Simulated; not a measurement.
Computed with an electronic-structure code on PBE0-D4/def2-TZVP structures; ΔE is electronic, products minus reactants. CBS: MP2 limit from def2 TZ/QZ plus the TZ coupled-cluster correction, frozen cores. Functionals use def2-TZVPP. For Ga, Se outer-core shells are correlated without core-valence functions, which leaves a few kJ/mol of doubt a bond. Scalar relativity is left out up to krypton. Each species was taken in one conformer, which may not be the lowest.

Consider the formal exchange of groups at a C–Ga bond: `N#[C][GaH][OH]` + `C[SeH]` → `N#CC[SeH]` + `[OH][GaH2]`.

`N#[C][GaH][OH]`:

Cartesian coordinates in Å:
```
N -2.083 -0.364 -1.827
C -1.158 -0.230 -1.154
Ga 0.451 -0.021 -0.099
O 0.073 0.321 1.597
H 1.879 -0.139 -0.680
H 0.839 0.433 2.163
```

`C[SeH]`:

Z-matrix (Å, degrees):
```
C
Se 1 1.949
H 1 1.088 2 110.6
H 1 1.087 2 110.6 3 -123.3
H 1 1.089 2 106.0 3 118.4
H 2 1.468 1 95.4 3 61.7
```

`N#CC[SeH]`:

Cartesian coordinates in Å:
```
N -1.836 -0.173 1.728
C -1.114 -0.056 0.841
C -0.197 0.089 -0.265
Se 1.630 -0.300 0.361
H -0.238 1.110 -0.644
H -0.464 -0.610 -1.056
H 2.219 -0.060 -0.964
```

`[OH][GaH2]`:

```xyz
5

O    -0.261   -1.248   -0.018
Ga    0.053    0.500   -0.223
H    -0.127   -1.568    0.877
H     0.502    1.306    1.041
H    -0.167    1.011   -1.676
```

Q: Is it downhill or uphill in electronic energy at CCSD(T)/CBS, and by how much? (Best estimate.)

A: Computed: Uphill: ΔE = +17.3 kcal/mol.

Q: What do these levels give: r2SCAN-D4, B97M-V, revPBE, SCS-MP2/def2-TZVPP, SCS-MP2/def2-QZVPP, MP2/CBS(def2)? (An estimate is asked.)

A: Computed: r2SCAN-D4 15.2, B97M-V 13.5, revPBE 14.5, SCS-MP2/def2-TZVPP 17.8, SCS-MP2/def2-QZVPP 17.6, MP2/CBS(def2) 17.3 kcal/mol.

Largest T1 diagnostic among the species: 0.015.

At CCSD(T), def2-SVP lies −1.3 kcal/mol from the extrapolated value and def2-TZVPP +0.4 kcal/mol. Leaving LDA and LC-ωPBE aside and taking each functional with its dispersion term where it has one, the values, not all of them listed here, spread over 3.3 kcal/mol, from revPBE-D4 to B2PLYP. LDA lies −2.8 kcal/mol from PBE without D4.

Wall-clock times of runs on species here (5 to 7 atoms): revPBE-D4/def2-TZVPP single point (4 runs), 1 to 3.2 s each; LC-wPBE/def2-TZVPP single point (3 runs), 1.6 to 4.5 s each; CCSD(T)/def2-SVP single point (4 runs), 1.3 to 7.5 s each; B97M-V/def2-TZVPP single point (4 runs), 4.7 to 11 s each; MP2/def2-QZVPP single point (3 runs), 9.5 to 24 s each; PBE0-D4/def2-TZVP vibrational analysis (4 runs), 43 s to 2.4 min each. They ran on 2 threads of AMD EPYC 7R43 or Arm Neoverse V2 (where recorded). Some hosts were shared, and the program was a development build.
